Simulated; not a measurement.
Values are calculated unless marked as measured or tabulated.
All-electron atom: Ra8+ in [Kr] 4d10 4f14 5s2 5p5 5d10 6s2 6p1 (not the ground configuration).

Level of theory: scalar-relativistic Kohn-Sham, r2SCAN, spin-polarised, spherical densities, finite nucleus; open shells are filled with parallel spins first (spin-orbit coupling, left out, can overturn this in heavy ions); meta-GGA in the generalised Kohn-Sham scheme; Fermi nuclear charge, rms radius 5.7211 fm (a radial shooting solver on a logarithmic mesh with Libxc functionals).

Energy parts (eV):
part                       energy
total                  -678808.92
kinetic                 784046.74
electron-nucleus      -1698033.38
Hartree                 246953.93
exchange-correlation    -11776.21

Orbitals (lengths in bohr, moments of r in powers of bohr; <r^-3> diverges for s and p1/2):
orbital  occ.  eigenvalue (eV)  <r^-3>   <1/r>      <r>      <r^2>
1s up       1        -104354.0       -   113.5  0.01457  0.0002964
1s down     1        -104353.6       -   113.5  0.01457  0.0002964
2s up       1        -19302.68       -   26.74  0.06119   0.004452
2s down     1        -19302.58       -   26.74  0.06119   0.004452
2p up       3        -16286.01   39430   22.83  0.05640   0.003897
2p down     3        -16285.75   39430   22.83  0.05640   0.003897
3s up       1        -4883.931       -   9.899   0.1577    0.02849
3s down     1        -4883.785       -   9.899   0.1577    0.02849
3p up       3        -4033.093    9422   8.783   0.1610    0.03010
3p down     3        -4032.897    9421   8.783   0.1610    0.03010
3d up       5        -3240.633    1084   8.179   0.1463    0.02503
3d down     5        -3240.410    1084   8.179   0.1463    0.02503
4s up       1        -1288.078       -   4.294   0.3437     0.1332
4s down     1        -1287.689       -   4.293   0.3437     0.1332
4p up       3        -1008.456    2414   3.821   0.3681     0.1538
4p down     3        -1008.094    2413   3.821   0.3681     0.1538
4d up       5        -707.7986   251.0   3.447   0.3837     0.1695
4d down     5        -707.3887   251.0   3.448   0.3836     0.1694
4f up       7        -383.4409   54.41   3.090   0.3869     0.1763
4f down     7        -382.9655   54.47   3.092   0.3866     0.1760
5s up       1        -351.7765       -   1.897   0.7287     0.5930
5s down     1        -349.7697       -   1.897   0.7291     0.5937
5p up       3        -267.2053   537.9   1.652   0.8160     0.7463
5p down     2        -265.3532   535.9   1.649   0.8171     0.7483
5d up       5        -172.3329   45.75   1.370   0.9603      1.044
5d down     5        -170.7745   45.47   1.367   0.9609      1.044
6s up       1        -125.8533       -  0.8746    1.511      2.531
6s down     1        -123.8607       -  0.8842    1.501      2.499
6p up       1        -101.0223   126.2  0.7581    1.721      3.284
6p down     0         -98.6242   129.4  0.7638    1.714      3.262

The highest occupied level is 6p up at -101.02 eV. Spin moment in Bohr magnetons: 2. Summed over all electrons, <r^2> = 29.55 bohr^2, which gives a Langevin (diamagnetic) susceptibility term of -23.4 x 10^-6 cm^3/mol.

The calculation behind this needed 0.21 s of wall time on one thread (processor not recorded).
